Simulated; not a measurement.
Ni2+, configuration [Ar] 3d8 (the NIST ground configuration). Calculated with a radial shooting solver on a logarithmic mesh with Libxc functionals: Dirac Kohn-Sham, LDA (Slater exchange, Perdew-Wang correlation), spin-unpolarised, spherical densities, point nucleus; open shells are shared between the two j in proportion to 2j + 1.

Spin-orbit splittings of the eigenvalues, e(l+1/2) - e(l-1/2), with zeta = 2 splitting/(2l+1) and mean radii in bohr:

\begin{tabular}{lrrrrr}
shell & occ. & splitting (eV) & zeta (eV) & <r> j=l-1/2 & <r> j=l+1/2 \\ \hline
2p & 6 & 17.45 & 11.63 & 0.2133 & 0.2165 \\
3p & 6 & 2.214 & 1.476 & 0.7730 & 0.7832 \\
3d & 8 & 0.2468 & 0.09871 & 0.9650 & 0.9708 \\
4p & 0 & 0.1638 & 0.1092 & 2.768 & 2.794 \\
4d & 0 & 0.01427 & 0.005709 & 4.501 & 4.512 \\
4f & 0 & 0.00003677 & 0.00001051 & 7.964 & 7.964 \\
\end{tabular}

Cost: the calculation behind this needed 0.11 s (wall time) on one thread of Arm Neoverse V2. The host was shared, so the time is rough.
